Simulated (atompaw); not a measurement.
Logarithmic derivatives: Pa, PAW (atompaw)

| Property | Result |
| --- | --- |
| Element | protactinium (Pa) |
| Generator | atompaw 4.2.0.5 |
| Type | PAW |
| Functional | PBE |
| Relativity | scalar-relativistic |
| Frozen core | [Xe] 4f14 5d10 |
| Valence charge | 13 |
| Reference configuration | 5f2 6s2 6p6 6d1 7s1.75 7p0.25 |
| Partial waves | 6s (bound): rc 1.96 bohr; 7s (bound): rc 3.00 bohr; 6p (bound): rc 2.36 bohr; 7p (bound): rc 2.90 bohr; 6d (bound): rc 3.00 bohr; 6d channel at 0.2 Ry: rc 3.00 bohr; 5f (bound): rc 1.16 bohr; 5f channel at 0.2 Ry: rc 3.00 bohr |
| Local potential | troulliermartins scheme with l = 4 at 0 Ry, radius 2.80 bohr |
| Core correction | smooth core density matched at 1.56 bohr |
| Augmentation charge | sinc compensation charge, radius 2.66 bohr; PAW radius 3.00 bohr; waves and projectors: custom rrkj gramschmidtortho |

The phase is arctan(r·u′/u) with u = r·R(r), unwrapped; energies in Ry, scanned from -5 to 5 Ry. A pole is an energy at which the radial function vanishes at the test radius. The pseudo phase is shifted by a multiple of π to meet the all-electron one at the reference energy, and phase errors are pseudo minus all-electron; the curves can meet again beyond the range given. Levels narrower than the energy grid can be missing from the lists of poles.

For each channel, where are the poles, and over which energies does the pseudopotential scatter like the atom?

```tsv
channel	radius (bohr)	reference energy (Ry)	poles, all-electron	poles, pseudo	unbroken range about the reference energy with phases within 0.05 rad	phase error 1 Ry above the reference energy (rad)
s	3.01	-0.32	-3.31, 2.62	-3.31, 1.73, 4.20	below 1.1	-0.040
p	3.01	-0.10	-1.40, 4.41	-1.40, 4.30	below 4.9	+0.003
d	3.01	-0.19	0.91	0.91	below 2.7	-0.000
f	3.01	-0.20	-0.05, 4.01	-0.05	below 0.8	+0.047
```

Phases in the f channel:

```json
{"E (Ry)": "-5.00", "all-electron": "1.427", "pseudo": "1.419"}
{"E (Ry)": "-4.52", "all-electron": "1.421", "pseudo": "1.411"}
{"E (Ry)": "-4.04", "all-electron": "1.413", "pseudo": "1.402"}
{"E (Ry)": "-3.56", "all-electron": "1.403", "pseudo": "1.391"}
{"E (Ry)": "-3.08", "all-electron": "1.391", "pseudo": "1.378"}
{"E (Ry)": "-2.60", "all-electron": "1.377", "pseudo": "1.363"}
{"E (Ry)": "-2.12", "all-electron": "1.358", "pseudo": "1.342"}
{"E (Ry)": "-1.64", "all-electron": "1.331", "pseudo": "1.314"}
{"E (Ry)": "-1.16", "all-electron": "1.287", "pseudo": "1.268"}
{"E (Ry)": "-0.68", "all-electron": "1.179", "pseudo": "1.158"}
{"E (Ry)": "-0.20", "all-electron": "-1.084", "pseudo": "-1.084"}
{"E (Ry)": "0.28", "all-electron": "-1.786", "pseudo": "-1.783"}
{"E (Ry)": "0.76", "all-electron": "-1.946", "pseudo": "-1.906"}
{"E (Ry)": "1.24", "all-electron": "-2.224", "pseudo": "-2.032"}
{"E (Ry)": "1.72", "all-electron": "-3.118", "pseudo": "-2.232"}
{"E (Ry)": "2.20", "all-electron": "-4.157", "pseudo": "-2.616"}
{"E (Ry)": "2.68", "all-electron": "-4.471", "pseudo": "-3.287"}
{"E (Ry)": "3.16", "all-electron": "-4.598", "pseudo": "-3.884"}
{"E (Ry)": "3.64", "all-electron": "-4.671", "pseudo": "-4.194"}
{"E (Ry)": "4.12", "all-electron": "-4.724", "pseudo": "-4.354"}
{"E (Ry)": "4.60", "all-electron": "-4.769", "pseudo": "-4.448"}
```

Cost: the atompaw run behind this needed 11 s of wall time on one thread (processor not recorded).
